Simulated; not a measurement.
A nudged elastic band was laid between two geometries of AlH5O2Si (9 atoms, charge 0, multiplicity 1).

These are results of an electronic-structure code, RKS B3LYP-D4/6-31G*, not measurements.

| Quantity | Value |
| --- | --- |
| movable images | 9 |
| climbing image | yes |
| spring | 5.0 eV/Å² |
| optimiser | quadratic models (default) |
| start path | through a guess of the saddle point |
| force threshold | 0.05 eV/Å |
| iteration limit | 42 |
| end points | relaxed |

First end point:

```xyz
9
Properties=species:S:1:pos:R:3
Al 0.320 -0.420 0.577
H 0.752 -0.273 2.084
O 1.397 -0.144 -0.719
H 2.311 0.115 -0.547
O -1.272 -0.867 0.199
Si -2.573 -1.240 -0.735
H -3.310 -2.386 -0.137
H -3.498 -0.077 -0.821
H -2.165 -1.620 -2.116
```

Last end point:

```xyz
9
Properties=species:S:1:pos:R:3
Al -0.376 1.048 0.508
H 1.918 -0.600 1.106
O 1.455 -0.313 0.301
H 0.867 -1.047 0.029
O -1.077 -0.435 -0.192
Si -2.389 -1.198 -0.834
H -2.623 -2.500 -0.145
H -3.631 -0.383 -0.704
H -2.181 -1.485 -2.282
```

(1) What changes between the two ends?

(2) What energy profile does the band end with?

(3) What is the geometry of the highest image?

Results:

(1) Bonds broken: Al1–H2, Al1–O3. Bonds formed: H2–O3.

(2) The forces met the threshold. The highest image is number 6 of 0 to 10, 281.5 kJ/mol above the first end and 140.7 kJ/mol above the last; the last end lies 140.9 kJ/mol above the first. Neighbouring images differ by up to 1.3 eV, so the band resolves the path poorly. A vibrational analysis at the climbing image gives one clearly imaginary mode, 1418i cm⁻¹: a first-order saddle point. The orbitals stay closed-shell, which can raise the energy where a bond breaks towards radicals; this wasn't checked here.

| image | path coordinate (Å) | energy (kJ/mol) | Al1–H2 (Å) | Al1–O3 (Å) | H2–O3 (Å) |
| --- | --- | --- | --- | --- | --- |
| 0 | 0.00 | 0.0 | 1.57 | 1.71 | 2.88 |
| 1 | 0.58 | 0.0 | 1.58 | 1.71 | 2.88 |
| 2 | 1.16 | 0.3 | 1.58 | 1.71 | 2.88 |
| 3 | 1.74 | 4.6 | 1.58 | 1.71 | 2.85 |
| 4 | 2.32 | 38.8 | 1.57 | 1.70 | 2.55 |
| 5 | 2.90 | 158.1 | 1.59 | 1.72 | 1.98 |
| 6 | 3.48 | 281.5 | 1.74 | 1.85 | 1.38 |
| 7 | 4.10 | 169.3 | 2.28 | 2.14 | 0.99 |
| 8 | 4.73 | 149.2 | 2.73 | 2.24 | 0.97 |
| 9 | 5.36 | 143.0 | 2.84 | 2.24 | 0.97 |
| 10 | 5.98 | 140.9 | 2.89 | 2.29 | 0.97 |

(3) 
```xyz
9
Properties=species:S:1:pos:R:3
Al -0.083 0.128 0.683
H 1.466 0.169 1.470
O 1.672 -0.010 0.119
H 2.120 -0.826 -0.193
O -1.232 -0.661 -0.312
Si -2.656 -1.278 -0.862
H -2.871 -2.651 -0.327
H -3.808 -0.432 -0.444
H -2.646 -1.352 -2.349
```

The run took 10 min on 1 thread of Arm Neoverse V2 (shared host), peak memory 0.15 GiB.
